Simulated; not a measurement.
Reactions of H6O2Si3 (`[SiH3]O[Si]O[SiH3]`).

Computed with an electronic-structure code on PBE0-D4/def2-TZVP structures; ΔE is electronic, products minus reactants. CCSD(T)/CBS is the MP2 limit (def2-TZVPP, def2-QZVPP) plus CCSD(T) − MP2 in def2-TZVPP, frozen cores. This one scheme is used for every species. DFT in def2-TZVPP. def2 core potentials past Kr. For As, Sn outer-core shells are correlated without core-valence functions, which leaves a few kJ/mol of doubt a bond. Scalar relativity is left out up to krypton. One conformer a species, not always the lowest.

| reaction | r2SCAN-D4 (kJ/mol) | CCSD(T)/CBS(def2) (kJ/mol) |
| --- | --- | --- |
| `[SiH3]O[Si]O[SiH3]` + `[SiH3][AlH][SH]` → `[SiH3][AlH][S][SiH3]` + `O[Si]O[SiH3]` | 29 | 32 |
| `[SiH3]O[Si]O[SiH3]` + `C[AsH]C` → `C[As](C)[SiH3]` + `O[Si]O[SiH3]` | 63 | 67 |
| `[SiH3]O[Si]O[SiH3]` + `CCO` → `CCO[SiH3]` + `O[Si]O[SiH3]` | 5 | 6 |
| `[SiH3]O[Si]O[SiH3]` + `[F][SnH2][F]` → `[SiH]O[SiH3]` + `[F][SnH]([F])[O][SiH3]` | 145 | 131 |
| `[SiH3]O[Si]O[SiH3]` + `N[AsH2]` → `N[AsH][SiH3]` + `O[Si]O[SiH3]` | 65 | 69 |
| `[SiH3]O[Si]O[SiH3]` + `F[SiH2]P` → `F[SiH2]P[SiH3]` + `O[Si]O[SiH3]` | 61 | 66 |
| `[SiH3]O[Si]O[SiH3]` + `OBCO` → `OCBO[SiH3]` + `O[Si]O[SiH3]` | 22 | 19 |
| `[SiH3]O[Si]O[SiH3]` + `C=N[SiH2]N` → `C=N[SiH2]N[SiH3]` + `O[Si]O[SiH3]` | 40 | 40 |
| `[SiH3]O[Si]O[SiH3]` + `CC` → `CC[Si]O[SiH3]` + `O[SiH3]` | 185 | 181 |
| `[SiH3]O[Si]O[SiH3]` + `[SiH3]OBS` → `[SiH]O[SiH3]` + `[SiH3]OB(S)O[SiH3]` | 61 | 59 |

Largest T1 diagnostic: 0.014, for `[F][SnH2][F]`.

Wall-clock times of runs on species here (5 to 13 atoms): PBE0-D4/def2-TZVPP single point (24 runs), 0.65 to 6 s each on 2 to 4 threads, plus one NVIDIA H100 GPU for one of the runs; CCSD(T)/def2-QZVPP single point (2 runs), 14 s to 4.8 min each on 2 threads, plus one NVIDIA H100 GPU for one of the runs. They ran on various AMD EPYC, Arm Neoverse and Intel Xeon processors (where recorded). Some hosts and some GPUs were shared, and the program was a development build.
